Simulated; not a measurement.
Reactions of `N[C](=O)[SnH3]`.

Program: an electronic-structure code. Geometries: PBE0-D4/def2-TZVP. ΔE: electronic, gas phase. CCSD(T)/CBS adds triple-zeta CCSD(T) − MP2 to the extrapolated MP2 energy (def2 sets, frozen cores). This one scheme is used for every species. DFT in def2-TZVPP. Elements past krypton have def2 core potentials. For Sn outer-core shells are correlated without core-valence functions, which leaves a few kJ/mol of doubt a bond. One conformer a species, not always the lowest.

```csv
reaction,CCSD(T)/CBS(def2) (kJ/mol)
`N[C](=O)[SnH3]` + CH₃SH → `C[S][SnH3]` + `NC=O`,-81
`N[C](=O)[SnH3]` + `[SiH3]SS` → `[SiH3][S][SnH3]` + `NC(=O)S`,?
`N[C](=O)[SnH3]` + H₂ → `[SnH4]` + `NC=O`,-40
`N[C](=O)[SnH3]` + H₂S → `NC(=O)S` + `[SnH4]`,7
`N[C](=O)[SnH3]` + H₂ → `O=[CH][SnH3]` + NH₃,?
`N[C](=O)[SnH3]` + `CC(C)S` → `[SH][SnH3]` + `CC(C)C(N)=O`,-115
`N[C](=O)[SnH3]` + `OCF` → `FC[O][SnH3]` + `NC=O`,-49
```

Q: Fill in the missing values. (Estimate.)

A: the program gave: `N[C](=O)[SnH3]` + `[SiH3]SS` → `[SiH3][S][SnH3]` + `NC(=O)S`: -109.1 kJ/mol; `N[C](=O)[SnH3]` + H₂ → `O=[CH][SnH3]` + NH₃: +23.7 kJ/mol.

Largest T1 diagnostic: 0.016, for `N[C](=O)[SnH3]`.

Wall-clock times of runs on species here: PBE0-D4/def2-TZVP vibrational analysis (16 runs), 0.15 s to 2.9 min each. They ran on 2 to 4 threads of various AMD EPYC, Arm Neoverse and Intel Xeon processors (where recorded), plus one NVIDIA H100 GPU for one of the runs. Some shared hosts and GPUs; development build.
